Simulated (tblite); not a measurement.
**Question.** Write Cartesian coordinates for `FC(F)(F)c1cc2ccccc2c2c1ccc1ccccc12` as optimised with GFN2-xTB.

**Answer.** 
```xyz
33
C19H11F3 angstrom
F     -4.1593    2.3910   -0.0451
C     -2.8332    2.5828    0.0312
F     -2.5214    3.3767   -1.0121
F     -2.6381    3.3281    1.1384
C     -2.0593    1.2952    0.0524
C     -2.7408    0.1168    0.0379
C     -2.0548   -1.1099    0.2041
C     -2.7683   -2.3087    0.3798
C     -2.1162   -3.4691    0.7009
C     -0.7340   -3.4468    0.9094
C     -0.0133   -2.2976    0.7042
C     -0.6393   -1.1121    0.2735
C      0.0732    0.1064    0.0096
C     -0.6304    1.3257    0.0538
C      0.0896    2.5490    0.1045
C      1.4451    2.5608    0.0661
C      2.1730    1.3722   -0.1909
C      3.5601    1.4101   -0.4160
C      4.2391    0.2867   -0.8060
C      3.5351   -0.8995   -1.0319
C      2.1880   -0.9706   -0.7827
C      1.4774    0.1409   -0.2898
H     -3.8182    0.1017   -0.0304
H     -3.8443   -2.2881    0.2883
H     -2.6665   -4.3872    0.8403
H     -0.2328   -4.3410    1.2490
H      1.0398   -2.2872    0.9364
H     -0.4444    3.4793    0.2053
H      1.9877    3.4892    0.1655
H      4.0751    2.3530   -0.3018
H      5.3036    0.3223   -0.9835
H      4.0558   -1.7626   -1.4196
H      1.6553   -1.8757   -1.0284
```

Any rigid rotation of these coordinates is as good. Atoms count from 1 in this order. Of the pairs four or more bonds apart, C11···H33 is among the closest relative to their van der Waals radii: 2.44 Å, 84 % of the sum of Bondi's values. The 6-membered ring C17–C18–C19–C20–C21–C22 has internal angles of 117.5° to 121.2°; it is almost planar, 0.03 Å rms from its mean plane, widest ring torsion 8°. The 6-membered ring C7–C8–C9–C10–C11–C12 has internal angles of 117.4° to 121.2° (sum 719°, against 720° for a flat polygon); it is slightly puckered (a soft mode that the optimisation may not have finished), 0.03 Å rms from its mean plane, widest ring torsion 9°. The C–C distances run from 1.356 Å (C15–C16, aromatic) to 1.502 Å (C2–C5, drawn single), a spread of 0.146 Å.

Bonds between heavy atoms (Å): F1–C2 1.342, C2–F3 1.348, C2–F4 1.349, C2–C5 1.502, C5–C6 1.361, C6–C7 1.415, C7–C8 1.406, C8–C9 1.369, C9–C10 1.398, C10–C11 1.372, C11–C12 1.408, C12–C13 1.436, C13–C14 1.408, C14–C15 1.420, C15–C16 1.356, C16–C17 1.417, C17–C18 1.406, C18–C19 1.369, C19–C20 1.398, C20–C21 1.372, C21–C22 1.408, C5–C14 1.429, C17–C22 1.418, C7–C12 1.417, C13–C22 1.436.

The geometry is computed with GFN2-xTB (gas phase).

Point group: C1 (no symmetry element, even within 0.4 Å). Its GFN2-xTB frequencies are all real (lowest 43 cm⁻¹). The numbers are those of one conformer.

Hardware: an Arm Neoverse V2 with 2 threads, on a shared host. Cost: 1.6 s wall, 2.4 s CPU. That covers the optimisation of the geometry.
